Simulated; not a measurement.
```yaml
crystal:
  periodic: [false, false, false]
  atoms:
    - {symbol: W, position_ang: [0.370513, 0.340977, -0.650415]}
    - {symbol: S, position_ang: [0.320253, 0.368380, 1.895387]}
    - {symbol: C, position_ang: [-0.938390, -0.841913, 2.418918]}
    - {symbol: H, position_ang: [-1.920742, -0.566634, 2.001839]}
    - {symbol: H, position_ang: [-1.002102, -0.872599, 3.518026]}
    - {symbol: H, position_ang: [-0.678683, -1.843126, 2.038191]}
    - {symbol: C, position_ang: [0.436326, 0.344964, -2.660870]}
    - {symbol: O, position_ang: [0.466512, 0.339874, -3.824898]}
    - {symbol: C, position_ang: [2.439269, 0.411244, -0.542785]}
    - {symbol: O, position_ang: [3.606203, 0.464743, -0.515311]}
    - {symbol: C, position_ang: [-1.697452, 0.271714, -0.656010]}
    - {symbol: O, position_ang: [-2.867061, 0.212371, -0.658407]}
    - {symbol: C, position_ang: [0.462748, 2.411430, -0.602805]}
    - {symbol: O, position_ang: [0.528892, 3.578018, -0.606568]}
    - {symbol: C, position_ang: [0.274177, -1.725591, -0.593843]}
    - {symbol: O, position_ang: [0.199517, -2.893850, -0.560440]}
basis:
  gaussian: {orbitals: def2-TZVPD, initial_orbitals: start.molden}
total_charge: -1
magnetization: {spin_polarized: true, initial_magnetization: 2}
hamiltonian: {xc: pbe0, dispersion: d4}
scf: {omitted_lower_state_checks: [starts]}
output: {orbitals: {seedname: orbitals}}
```

The file start.molden holds the orbitals of an earlier run on this structure, at another level or in another basis.

```sh
$ dft run in.yaml --threads 4 --pin off --events-out ev --progress --plain --max-ram 6963MiB
```

(1) Does this run fit into the memory that it is given?

## Answers

(1) No. It has 538 basis functions, and the program plans for 10 GiB where 7 GiB are given.

The PBE0-D4/def2-TZVPD single point behind this (16 atoms in its input) lasted 18 s of wall time on 4 threads of Arm Neoverse V2. The host was shared, so the time is rough. The program was a development build.
